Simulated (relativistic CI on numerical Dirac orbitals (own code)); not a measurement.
**Energy levels of Th LXIV**

Calculated at this level of theory: Dirac-Coulomb-Breit CI, orbitals from a KLI potential per configuration, QED by a radiative potential, unscaled Slater integrals (own radial code, finite nucleus).

CI space (outside the closed core [Ne]): 3s2 3p6 3d9, 3s2 3p5 3d10, 3s 3p6 3d10, 3s2 3p6 3d8 4s, 3s2 3p6 3d8 4p, 3s2 3p4 3d10 4s, 3s2 3p6 3d8 4d, 3s2 3p5 3d9 4s, 3s2 3p4 3d10 4p, 3s2 3p6 3d8 4f, 3s2 3p4 3d10 4d, 3s2 3p5 3d9 4p, 3s 3p5 3d10 4s, 3s2 3p6 3d7 4s2, 3s 3p5 3d10 4p, 3s2 3p5 3d9 4d, 3s2 3p6 3d7 4s 4p, 3s 3p6 3d9 4s, 3s2 3p5 3d9 4f, 3s 3p5 3d10 4d, 3s2 3p6 3d8 5s, 3s2 3p6 3d7 4s 4d, 3s2 3p6 3d7 4p2, 3p6 3d10 4s, 3s2 3p6 3d8 5p, 3s2 3p5 3d8 4s2, 3s 3p6 3d9 4p, 3s2 3p6 3d7 4p 4d, 3s2 3p6 3d8 5d, 3p6 3d10 4p, 3s2 3p6 3d8 5f, 3s2 3p5 3d8 4s 4p, 3s2 3p6 3d8 5g, 3s2 3p6 3d7 4d2, 3s 3p6 3d9 4d, 3p6 3d10 4d. Levels of other configurations are missing.

The lowest level is 3s2 3p6 3d9 2D_5/2, with 100 % of that term; Hund's rules for 3s2 3p6 3d9 give 2D with J = 5/2, in agreement.

```
No.   Configuration  Term    J  E (10³ cm⁻¹)    %  Next component (%)  Landé g         jj configuration (%)
  1     3s2 3p6 3d9    2D  5/2           0.0  100                        1.183                3d5/2^5 (100)
  2     3s2 3p6 3d9    2D  3/2        1378.8  100                        0.781        3d3/2^3 3d5/2^6 (100)
  3    3s2 3p5 3d10   2P°  3/2        5429.3  100                        1.315                3p3/2^3 (100)
  4    3s2 3p5 3d10   2P°  1/2       12129.0  100                        0.639          3p1/2 3p3/2^4 (100)
  5     3s 3p6 3d10    2S  1/2       14798.6  100                        1.975                     3s (100)
  6  3s2 3p6 3d8 4s    4F  9/2       21090.9   84               16 2G    1.282             3d5/2^4 4s (100)
  7  3s2 3p6 3d8 4s    2F  7/2       21123.6   61               22 4F    1.104             3d5/2^4 4s (100)
  8  3s2 3p6 3d8 4s    2D  5/2       21194.2   48               44 4P    1.339             3d5/2^4 4s (100)
  9  3s2 3p6 3d8 4s    2D  3/2       21211.0   49               35 2P    1.003             3d5/2^4 4s (100)
 10  3s2 3p6 3d8 4s    2S  1/2       21417.6   54               31 4P    2.007              3d5/2^4 4s (99)
 11  3s2 3p6 3d8 4p   4D°  7/2       22195.2   46              25 2F°    1.256          3d5/2^4 4p1/2 (100)
 12  3s2 3p6 3d8 4p   2G°  9/2       22210.3   41              26 4G°    1.132          3d5/2^4 4p1/2 (100)
 13  3s2 3p6 3d8 4p   2P°  3/2       22294.0   30              30 2D°    1.271          3d5/2^4 4p1/2 (100)
 14  3s2 3p6 3d8 4p   2F°  5/2       22302.0   39              30 2D°    1.071          3d5/2^4 4p1/2 (100)
 15  3s2 3p6 3d8 4s    4F  7/2       22464.2   75               24 2F    1.197     3d3/2^3 3d5/2^5 4s (100)
 16  3s2 3p6 3d8 4s    4F  5/2       22473.6   63               36 2F    0.955     3d3/2^3 3d5/2^5 4s (100)
 17  3s2 3p6 3d8 4p   2P°  1/2       22514.9   65              25 4D°    0.654           3d5/2^4 4p1/2 (99)
 18  3s2 3p6 3d8 4s    4P  5/2       22565.9   49               23 2F    1.291     3d3/2^3 3d5/2^5 4s (100)
 19  3s2 3p6 3d8 4s    4P  3/2       22574.9   29               26 4F    1.086     3d3/2^3 3d5/2^5 4s (100)
 20  3s2 3p6 3d8 4s    2G  9/2       22613.5   84               16 4F    1.129     3d3/2^3 3d5/2^5 4s (100)
 21  3s2 3p6 3d8 4s    2G  7/2       22622.0   83               14 2F    0.915     3d3/2^3 3d5/2^5 4s (100)
 22  3s2 3p6 3d8 4s    4P  3/2       22624.0   63               34 2P    1.540     3d3/2^3 3d5/2^5 4s (100)
 23  3s2 3p6 3d8 4s    2P  1/2       22645.6   67               33 4P    1.315     3d3/2^3 3d5/2^5 4s (100)
 24  3s2 3p6 3d8 4p   4G°  7/2       23567.7   55              19 2G°    1.003  3d3/2^3 3d5/2^5 4p1/2 (100)
 25  3s2 3p6 3d8 4p   4F°  5/2       23576.3   39              28 4D°    1.105  3d3/2^3 3d5/2^5 4p1/2 (100)
 26  3s2 3p6 3d8 4p   2D°  3/2       23666.1   25              23 4D°    1.184  3d3/2^3 3d5/2^5 4p1/2 (100)
 27  3s2 3p6 3d8 4p   2D°  5/2       23681.9   28              25 2F°    1.068  3d3/2^3 3d5/2^5 4p1/2 (100)
 28  3s2 3p6 3d8 4p   2H°  9/2       23711.6   63              28 2G°    0.979  3d3/2^3 3d5/2^5 4p1/2 (100)
 29  3s2 3p6 3d8 4p   4P°  1/2       23712.5   52              28 4D°    1.780  3d3/2^3 3d5/2^5 4p1/2 (100)
 30  3s2 3p6 3d8 4p   2F°  7/2       23737.4   54              33 2G°    1.071  3d3/2^3 3d5/2^5 4p1/2 (100)
```

Energies count from the lowest computed level; ° marks odd parity. Filled j subshells are mostly left out of the jj labels.

The mean weight of the leading LS term, summed over parents, in these 30 levels is 62 %, and that of the leading jj configuration (from the same eigenvectors) 100 %, so jj coupling describes them better and the LS labels are nominal.

At this charge energies of transitions that change n are usually good to better than 1 %, and those within a shell (Δn = 0) to a few per cent.

LS names give the leading component of a level, which can be under half, so a name can repeat, a term be missing and a line seem to break the LS rules.

Time and hardware: the calculation behind this took 3.9 s (wall time) on one thread (processor not recorded).
